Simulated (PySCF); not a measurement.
Computed structure and properties of Lu(NC)3

System: Lu(NC)3 (singlet in the valence; each metal's 4f electrons, 14 of them, lie in its core potential, out of spins and levels); start: template (D3h). Method: PySCF 2.14.0, RKS PBE0, Lu lcecp-1-SVP with ECP60, N def2-SVP, C def2-SVP; non-relativistic Hamiltonian with scalar-relativistic core potentials where named; density fitting; no spin-orbit coupling.

Input of the relaxation:

```python
mol = gto.M(atom='''
Lu     0.00000     0.00000    -0.00000
N      2.27382    -0.00002    -0.00000
C      3.45381    -0.00002    -0.00000
N     -1.13690     1.96919    -0.00000
C     -1.72689     2.99110    -0.00000
N     -1.13692    -1.96918     0.00000
C     -1.72693    -2.99108     0.00000''',
    basis={'Lu': 'lcecp-1-SVP', 'N': 'def2-SVP', 'C': 'def2-SVP'},
    ecp={'Lu': 'lcecp-1-SVP'},
    charge=0, spin=0)
mf = dft.RKS(mol, xc='PBE0')
mf.grids.atom_grid = (50, 194)  # f atoms: unpruned, at least (60, 302)
mf = mf.density_fit()  # fitting sets: Lu AutoAux, N def2-universal-JKFIT, C def2-universal-JKFIT
mf.conv_tol = 1e-08; mf.max_cycle = 55
mf.kernel(dm0)  # dm0: converged density of the start geometry
# quasi-Newton relaxation in Cartesian coordinates to a largest gradient under 0.00045 Eh/bohr, steps kept in the point group
```

Run from Python with OMP_NUM_THREADS=2; the lines above give its settings. Where DIIS fails, smearing, a level shift and second-order steps follow.
It took 20 s on 2 threads of Arm Neoverse V2, on a shared host, from the converged density of the start.

Course of the relaxation:

```csv
step,energy above end (eV),largest force component within the symmetry (eV/Å)
0,0.3877,2.442
1,0.1216,1.208
2,0.0075,0.347
3,0.0001,0.018
4,0.0000,0.003
```

Relaxed geometry (D3h):

```xyz
7

Lu    0.0000    0.0000    0.0000
N     2.1431    0.0000    0.0000
C     3.3298    0.0000    0.0000
N    -1.0715    1.8560    0.0000
C    -1.6649    2.8837    0.0000
N    -1.0716   -1.8559    0.0000
C    -1.6649   -2.8837    0.0000
```

| contact | Å |
| --- | --- |
| Lu1–N2 (NC) | 2.143 |
| Lu1–N4 (NC) | 2.143 |
| Lu1–N6 (NC) | 2.143 |

On the finer grid (75, 302):

- HOMO: -8.86 eV
- LUMO: -3.49 eV
- Dipole about the centre of mass: 0.00 D
- Set of Mulliken populations of Lu1 outside the core potential: s 2.30, p 6.33, d 1.02, f 0.05
- D3(BJ) dispersion energy (not in the energies): -0.170 eV

```tsv
atom	Mulliken (e)	Löwdin (e)	spin (e)
Lu1	1.31	0.78	0.00
N2	-0.35	-0.23	0.00
C3	-0.09	-0.03	0.00
N4	-0.35	-0.23	0.00
C5	-0.09	-0.03	0.00
N6	-0.35	-0.23	0.00
C7	-0.09	-0.03	0.00
```

The 4f levels lie in the core potential and are missing.

On the grid (50, 194), as all that follows. Harmonic modes: a minimum within the noise of the softest modes; lowest 26 cm⁻¹ (negative: unstable), highest 2159 cm⁻¹, zero-point energy 0.543 eV.

Taking off one NC (charge -1, singlet; the rest: singlet) in vacuum, both parts rigid, costs 9.34 eV; the small basis without counterpoise inflates it. Most of it is the attraction of opposite charges; other ways to part are cheaper, and one spin state was tried for the rest.

Rigid scan of NC along the line from its metal:

| distance to N2 (Å) | energy (eV) |
| --- | --- |
| 1.84 | 1.085 |
| 1.94 | 0.415 |
| 2.04 | 0.090 |
| 2.14 | 0.000 |
| 2.24 | 0.068 |
| 2.34 | 0.240 |
| 2.54 | 0.750 |
| 2.84 | 1.642 |
| 3.24 | 2.727 |
| 3.74 | 3.742 |

One start shape was tried, so this needn't be the lowest isomer.

An lcecp potential fixes the number of 4f electrons, so in runs with it no electron can move into or out of that shell.
